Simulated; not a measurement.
```yaml
crystal:
  periodic: [false, false, false]
  atoms:
    - {symbol: C, position_ang: [-0.582911, 1.254455, -0.329837]}
    - {symbol: C, position_ang: [-0.415826, 0.772153, 0.513324]}
    - {symbol: Sn, position_ang: [0.211822, -0.374140, 0.608022]}
    - {symbol: C, position_ang: [0.477714, -0.881620, -0.639991]}
    - {symbol: H, position_ang: [-0.350593, 0.880851, -0.969566]}
    - {symbol: H, position_ang: [-0.774489, 1.938568, -0.424764]}
    - {symbol: H, position_ang: [-0.607596, 1.124783, 0.964213]}
    - {symbol: H, position_ang: [1.057512, -0.273894, 1.326046]}
    - {symbol: H, position_ang: [-0.449384, -1.142169, 1.340626]}
    - {symbol: H, position_ang: [0.814140, -0.495279, -1.035572]}
    - {symbol: H, position_ang: [-0.151041, -0.947059, -0.879518]}
    - {symbol: H, position_ang: [0.800195, -1.470833, -0.483793]}
basis:
  gaussian: {orbitals: def2-TZVP, point_charges: [{charge: -1.00, position_ang: [5.724, 0.280, -0.953]}]}
hamiltonian: {xc: {name: HF}}
correlation: {method: rpa}
```

```sh
$ dft run in.yaml --threads 4 --pin off --events-out ev --progress --plain --max-ram 10444MiB
```

Shortened log:

```
Functional definition: HF
1438 factors; integrals over basis functions are off by at most 5.7e-4 eV
mean field evaluation 1: about -8907.6960 eV, gradient 9.7e1 eV
mean field evaluation 2: about -8907.9983 eV, gradient 9.7e1 eV
mean field evaluation 4: about -8923.1289 eV, gradient 8.2e0 eV
mean field evaluation 8: about -8923.2594 eV, gradient 6.2e-1 eV
mean field -8923.26077252 eV, -327.9237849867 hartree, gradient 1.2e-6 eV, S^2 0.000000; 0 other end points of the search recorded, 0 dependent functions left out
7 core orbitals not correlated: weight in the atoms' cores, before any rotation towards them, 0.998 or more for the frozen orbitals, at most 0.001 for the correlated occupied ones
reference -8923.26077252 eV, -327.9237849867 hartree; 17, 17 occupied and 167, 167 virtual orbitals, 1438 factors
Total energy: -8951.13456765 eV, -328.9481280642 hartree
```

In this input the geometry is squeezed to about two thirds of its size. The run converged. The result belongs to that input, not to the molecule as meant.
